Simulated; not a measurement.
Am V, 91 electrons, occupied as [Rn] 5f5. Method: Dirac Kohn-Sham, PBE, spin-unpolarised, spherical densities, finite nucleus; open shells fill j = l - 1/2 first; Fermi nuclear charge, rms radius 5.9048 fm; computed with a radial shooting solver on a logarithmic mesh with Libxc functionals.

Unscreened Slater integrals over Kohn-Sham orbitals (eV). Large and small components are both included. Empty in this configuration: 5f7/2.

integral          value
F0(5f5/2,5f5/2)  20.958
F2(5f5/2,5f5/2)  10.491
F4(5f5/2,5f5/2)  6.8634
F0(5f5/2,6p3/2)  16.417
F2(5f5/2,6p3/2)  7.2098
G2(5f5/2,6p3/2)  4.4918
G4(5f5/2,6p3/2)  3.3816
F0(5f5/2,6p1/2)  17.988
G2(5f5/2,6p1/2)  6.1447
F0(5f5/2,6s1/2)  19.111
G3(5f5/2,6s1/2)  6.0211
F0(5f5/2,5f7/2)  20.731
F2(5f5/2,5f7/2)  10.371
F4(5f5/2,5f7/2)  6.7811
G2(5f5/2,5f7/2)  10.358
G4(5f5/2,5f7/2)  6.7740
G6(5f5/2,5f7/2)  4.9750
F0(6p3/2,6p3/2)  14.462
F2(6p3/2,6p3/2)  7.9692
F0(6p3/2,6p1/2)  15.317
G2(6p3/2,6p1/2)  7.8991
F0(6p3/2,6s1/2)  15.862
G1(6p3/2,6s1/2)  9.4241
F0(6p3/2,5f7/2)  16.322
F2(6p3/2,5f7/2)  7.2682
G2(6p3/2,5f7/2)  4.6586
G4(6p3/2,5f7/2)  3.4868
F0(6p1/2,6p1/2)  16.434
F0(6p1/2,6s1/2)  17.169
G1(6p1/2,6s1/2)  11.860
F0(6p1/2,5f7/2)  17.861
G4(6p1/2,5f7/2)  4.5828
F0(6s1/2,6s1/2)  18.048
F0(6s1/2,5f7/2)  18.955
G3(6s1/2,5f7/2)  6.1120
F0(5f7/2,5f7/2)  20.511
F2(5f7/2,5f7/2)  10.261
F4(5f7/2,5f7/2)  6.7071
F6(5f7/2,5f7/2)  4.9247

The run behind this needed 0.15 s (wall time) on one thread (processor not recorded).
